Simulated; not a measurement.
A structure relaxed at PBE0-D4/def2-TZVP, charge 0, multiplicity 1:

| atom | x (Å) | y (Å) | z (Å) |
| --- | --- | --- | --- |
| O1 | -2.096 | -0.409 | 2.080 |
| C2 | -1.321 | -0.549 | 1.231 |
| N3 | -0.536 | -0.784 | 0.343 |
| Ge4 | 0.644 | 0.169 | -0.628 |
| Cl5 | 2.199 | 0.881 | 0.621 |
| Cl6 | -0.326 | 1.811 | -1.550 |
| Cl7 | 1.436 | -1.119 | -2.098 |

(1) Give its formula and SMILES.

(2) Summarise the bond lengths by kind.

## Answers

(1) CCl3GeNO, `O=C=[N][Ge]([Cl])([Cl])[Cl]`.

(2) 1 × C–O 1.158 Å; 1 × C–N 1.207 Å; 1 × Ge–N 1.801 Å; 3 × Cl–Ge 2.109 to 2.119 Å.

Program: an electronic-structure code.

Wall time of a run on this molecule: PBE0-D4/def2-TZVP vibrational analysis, 4.3 min. It ran on 4 threads of Arm Neoverse V2. Shared host; development build.
